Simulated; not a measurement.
Bk II, configuration [Rn] 5f9 7s1.

Method: scalar-relativistic Kohn-Sham, LDA (Slater exchange, Perdew-Zunger correlation), spin-polarised, spherical densities, point nucleus; open shells are filled with parallel spins first (spin-orbit coupling, left out, can overturn this in heavy ions); computed with a radial shooting solver on a logarithmic mesh with Libxc functionals.

Energy parts (eV):
total: -872443.25
kinetic: 1053470.89
electron-nucleus: -2233849.17
Hartree: 321669.88
exchange-correlation: -13734.86

Orbitals (lengths in bohr, moments of r in powers of bohr; r(max) is where P^2 peaks; r(90%) holds 90 % of the orbital's charge):
orbital  occ.  eigenvalue (eV)       <r^4>  r(90%)   <1/r>    r(max)
1s up       1        -132281.6   1.463e-07  0.0234   136.0  0.007341
1s down     1        -132281.6   1.463e-07  0.0234   136.0  0.007341
2s up       1        -25252.42  0.00001951  0.0827   32.06   0.04438
2s down     1        -25252.38  0.00001951  0.0827   32.06   0.04438
2p up       3        -20540.83  0.00001888  0.0819   25.85   0.03858
2p down     3        -20540.79  0.00001888  0.0819   25.85   0.03858
3s up       1        -6486.680   0.0006873   0.201   11.74    0.1261
3s down     1        -6486.103   0.0006872   0.201   11.74    0.1261
3p up       3        -5196.628   0.0008580   0.213   10.02    0.1304
3p down     3        -5196.027   0.0008579   0.213   10.02    0.1304
3d up       5        -4174.211   0.0006671   0.200   9.235    0.1068
3d down     5        -4173.721   0.0006670   0.200   9.235    0.1068
4s up       1        -1706.406     0.01353   0.420   5.140    0.2801
4s down     1        -1705.976     0.01352   0.420   5.139    0.2801
4p up       3        -1286.346     0.01939   0.460   4.446    0.3023
4p down     3        -1285.947     0.01938   0.460   4.446    0.3023
4d up       5        -897.6695     0.02396   0.487   4.014    0.3048
4d down     5        -897.2303     0.02393   0.487   4.014    0.3048
4f up       7        -496.9073     0.02533   0.495   3.677    0.2616
4f down     7        -496.2985     0.02526   0.495   3.677    0.2617
5s up       1        -393.0391      0.2273   0.847   2.362    0.5735
5s down     1        -391.2112      0.2260   0.845   2.366    0.5730
5p up       3        -259.6707      0.3837   0.966   2.014    0.6410
5p down     3        -257.3991      0.3813   0.965   2.019    0.6401
5d up       5        -128.9435      0.7572    1.15   1.684    0.7182
5d down     5        -126.3152      0.7548    1.15   1.688    0.7167
6s up       1         -62.2925       5.552    1.88   1.001     1.208
6s down     1         -59.8759       5.710    1.90  0.9943     1.211
6p up       3         -31.2609       15.34    2.43  0.7720     1.466
6p down     3         -29.4203       16.08    2.46  0.7621     1.477
5f up       7         -11.2933       8.519    2.00   1.103    0.8987
7s up       1          -9.9172       292.1    5.11  0.3514     3.111
7s down     0          -8.9127       330.2    5.27  0.3442     3.147
5f down     2          -8.7694       10.67    2.08   1.085    0.8985

The highest occupied level is 5f down at -8.769 eV. The configuration is held as typed, so some empty levels lie below it. For comparison, the ionisation energy in NIST's Atomic Spectra Database is 11.9 eV (semi-empirical). In exact Kohn-Sham theory the highest level is minus the ionisation energy, but local and semilocal functionals leave it too shallow, through self-interaction and a potential that decays too fast; potentials with the right tail come closer. Summed over all electrons, <r^2> = 69.67 bohr^2, which gives a Langevin (diamagnetic) susceptibility term of -55.2 x 10^-6 cm^3/mol. The density falls to 0.001 e/bohr^3 at r = 4.43 bohr.

Time and hardware: the run behind this needed 0.49 s of wall time on one thread (processor not recorded).
